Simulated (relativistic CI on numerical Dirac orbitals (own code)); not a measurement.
# Radial parameters of Cn⁵⁵⁺

Computed by Dirac-Coulomb-Breit CI, KLI orbitals optimised for each configuration, model QED (radiative potential, 1s self-energy scaled to tabulated hydrogen-like ionisation energies up to Z = 110 and extrapolated), unscaled Slater integrals (own radial code, finite nucleus).

Slater integrals F^k, G^k are unscaled and averaged over j, outside the closed core [Ar] 3d10; ζ comes from projecting the Hamiltonian with its Breit term on Σ l·s of the shell.

- 4s2 4p6 4d10 4f11: F^2(4f,4f) = 449290, F^4(4f,4f) = 294360, F^6(4f,4f) = 215770, ζ(4f) = 90534 cm⁻¹; <r>(4f) = 0.2362, <r^2>(4f) = 0.06345 (bohr units).
- 4s2 4p6 4d9 4f12: ζ(4d) = 425320, F^2(4f,4f) = 448750, F^4(4f,4f) = 293980, F^6(4f,4f) = 215480, F^2(4d,4f) = 395230, F^4(4d,4f) = 256200, G^1(4d,4f) = 397910, G^3(4d,4f) = 275940, G^5(4d,4f) = 203170, ζ(4f) = 90063 cm⁻¹; <r>(4d) = 0.2539, <r^2>(4d) = 0.07394, <r>(4f) = 0.2364, <r^2>(4f) = 0.06358 (bohr units).
- 4s2 4p6 4d8 4f13: F^2(4d,4d) = 391820, F^4(4d,4d) = 265960, ζ(4d) = 425090, F^2(4d,4f) = 395030, F^4(4d,4f) = 256090, G^1(4d,4f) = 398070, G^3(4d,4f) = 275950, G^5(4d,4f) = 203150, ζ(4f) = 89595 cm⁻¹; <r>(4d) = 0.254, <r^2>(4d) = 0.07401, <r>(4f) = 0.2367, <r^2>(4f) = 0.06372 (bohr units).

Task: Give the Racah parameters of the d shell in 4s2 4p6 4d8 4f13.

Result: B = F²/49 − 5F⁴/441 = 4981 cm⁻¹ and C = 35F⁴/441 = 21108 cm⁻¹.

Averages of the first 10 configurations, taken without configuration mixing, which lowers the lowest level and can move excited configurations by several eV; other configurations of the list can lie among them:

```
       Configuration  Parity  States  Average energy above the lowest level (eV)
   4s2 4p6 4d10 4f11     odd     364                                        62.7
    4s2 4p6 4d9 4f12    even     910                                       614.6
    4s2 4p6 4d8 4f13     odd     630                                      1170.9
4s2 4p6 4d10 4f10 5s    even    2002                                       562.8
4s2 4p6 4d10 4f9 5s2     odd    2002                                      1080.7
   4s2 4p5 4d10 4f12     odd     546                                      1334.5
4s2 4p6 4d10 4f10 5p     odd    6006                                       878.8
4s2 4p6 4d10 4f10 5d    even   10010                                      1182.2
   4s2 4p4 4d10 4f13     odd     210                                      2607.9
    4s 4p6 4d10 4f12    even     182                                      2108.6
```

Time and hardware: the run behind this needed 1.3 s on one thread (processor not recorded).
